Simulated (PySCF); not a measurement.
Compound: 3-nitrotoluene, C7H7NO2.
SMILES with atom numbers: `[CH3:1][c:2]1[cH:3][cH:4][cH:5][c:6]([N+:7](=[O:8])[O-:9])[cH:10]1` (hydrogens: H11, H12, H13 on C1; H14 on C3; H15 on C4; H16 on C5; H17 on C10)

Level: CAM-B3LYP/def2-SVPD in PySCF, non-relativistic, on one gas-phase PBE0-D3(BJ)/def2-SVP geometry that isn't relaxed in the solvent. The solvent is an IEF-PCM continuum (cavity from Bondi-type radii × 1.2), and excitations are vertical TDDFT with non-equilibrium linear response and a frozen core. The model holds no explicit solvent molecules, cavitation or dispersion.

Gas-phase singlets (H = HOMO, L = LUMO):

```
state  E (eV)  λ (nm)      f  leading configurations
   S1   4.074     304  0.001   H-2→L 89%, H-2→L+2 9%
   S2   4.559     272  0.001    H-4→L 69%, H-3→L 18%
   S3   4.657     266  0.030                 H→L 82%
   S4   5.102     243  0.194               H-1→L 85%
   S5   6.191     200  0.036  H-1→L+1 32%, H→L+1 22%
```

Q: What are the lowest 5 singlets in chloroform (ε = 4.711)?

A: 
```
state  E (eV)  λ (nm)      f  leading configurations  change by rank (eV)
   S1   4.163     298  0.002               H-2→L 90%               +0.089
   S2   4.398     282  0.048                 H→L 90%               -0.161
   S3   4.641     267  0.001               H-3→L 90%               -0.016
   S4   4.805     258  0.272               H-1→L 90%               -0.297
   S5   6.102     203  0.062  H-1→L+1 33%, H→L+1 29%               -0.089
```

Q: How does the list change in acetonitrile (ε = 35.69)?

A: 
```json
{"state": "S1", "E (eV)": "4.196", "λ (nm)": "295", "f": "0.004", "leading configurations": "H-2→L 90%", "change by rank (eV)": "+0.122"}
{"state": "S2", "E (eV)": "4.320", "λ (nm)": "287", "f": "0.043", "leading configurations": "H→L 90%", "change by rank (eV)": "-0.239"}
{"state": "S3", "E (eV)": "4.673", "λ (nm)": "265", "f": "0.002", "leading configurations": "H-3→L 89%", "change by rank (eV)": "+0.016"}
{"state": "S4", "E (eV)": "4.741", "λ (nm)": "262", "f": "0.263", "leading configurations": "H-1→L 90%", "change by rank (eV)": "-0.361"}
{"state": "S5", "E (eV)": "6.089", "λ (nm)": "204", "f": "0.052", "leading configurations": "H-1→L+1 34%, H→L+1 28%", "change by rank (eV)": "-0.102"}
```

Q: The ground-state energy changes by -0.271 eV from gas to acetonitrile. By how much does the total energy of gas-phase S1 change?

A: E(S1) = E(S0) + excitation energy, so it changes by -0.271 + 0.122 = -0.149 eV: it is lowered less than the ground state, which is what a blue shift means. This is the vertical state, with the slow part of the continuum still set for S0.

Q: How do the frontier levels move from gas to acetonitrile?

A: 
```
orbital  gas (eV)  solvent (eV)  change (eV)                   Löwdin shares, gas               Löwdin shares, solvent
 LUMO+2      0.92          1.05        +0.13   N7 15 %, C3 15 %, C6 12 %, C4 10 %   C3 16 %, C6 14 %, N7 13 %, C2 10 %
 LUMO+1      0.23          0.51        +0.28  C4 19 %, C2 18 %, C5 17 %, C10 17 %  C4 19 %, C2 18 %, C5 17 %, C10 17 %
   LUMO     -1.49         -1.61        -0.12    N7 24 %, O9 19 %, O8 19 %, C3 9 %    N7 27 %, O9 21 %, O8 21 %, C3 7 %
   HOMO     -8.99         -8.72        +0.27  C2 23 %, C5 21 %, C10 13 %, C4 10 %   C2 22 %, C5 21 %, C10 14 %, C4 9 %
 HOMO-1     -9.37         -9.15        +0.22  C3 22 %, C4 20 %, C6 20 %, C10 15 %  C3 22 %, C4 21 %, C6 19 %, C10 14 %
 HOMO-2    -10.25        -10.57        -0.32             O9 44 %, O8 43 %, N7 5 %             O9 45 %, O8 42 %, N7 5 %
 HOMO-3    -10.64        -10.92        -0.28            O9 41 %, O8 41 %, N7 13 %    O8 34 %, O9 30 %, N7 14 %, C6 9 %
```

The HOMO–LUMO gap goes from 7.50 to 7.11 eV.

The run took 60 s of wall time on Intel Xeon Platinum 8488C, one thread, shared host with 192 logical CPUs at a one-minute load of 18, and the process peaked at 1.4 GiB of memory. This is the whole response run at CAM-B3LYP/def2-SVPD in acetonitrile, SCF included.

Shape of the structure used: `[CH3:1][c:2]1[cH:3][cH:4][cH:5][c:6]([N+:7](=[O:8])[O-:9])[cH:10]1`: C5–C6–N7–O8 -176°.
